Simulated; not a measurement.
Values are calculated unless marked as measured or tabulated.
Q: The fermium ion Fm2+, 98 electrons, occupied as [Rn] 5f11 7s1 (not the ground configuration). Level of theory: scalar-relativistic Kohn-Sham, PBE, spin-unpolarised, spherical densities, finite nucleus; Fermi nuclear charge, rms radius 5.89 fm (estimated from 0.836 A^(1/3) + 0.57 fm) (a radial shooting solver on a logarithmic mesh with Libxc functionals). Some entries of the table are withheld. Estimate them.

orbital,occ.,eigenvalue (Ry),r(max) (bohr),<r^2> (bohr^2)
1s,2,(1),0.006920,0.0002050
2s,2,-2026.358,0.04225,0.003027
2p,6,-1629.318,0.03708,0.002844
3s,2,-526.0611,0.1203,0.01943
3p,6,-417.9028,0.1253,0.02161
3d,10,-335.8011,(2),(3)
4s,2,-141.4002,0.2669,0.08807
4p,6,-106.1892,0.2895,0.1054
4d,10,(4),(5),0.1139
4f,14,-43.27159,0.2496,0.1077
5s,2,-33.65758,0.5430,0.3590
5p,6,(6),0.6082,0.4637
5d,10,-11.64504,0.6776,0.6246
6s,2,-5.90048,1.135,1.717
6p,6,-3.25223,1.378,2.734
5f,11,-1.90518,0.8194,1.380
7s,1,-1.29054,2.783,10.75

A: 
(1) 1s eigenvalue (Ry): -10479.52
(2) 3d r(max) (bohr): 0.1029
(3) 3d <r^2> (bohr^2): 0.01814
(4) 4d eigenvalue (Ry): -74.90663
(5) 4d r(max) (bohr): 0.2919
(6) 5p eigenvalue (Ry): -22.36213

Timing: the calculation behind this took 0.17 s (wall time) on one thread (processor not recorded).
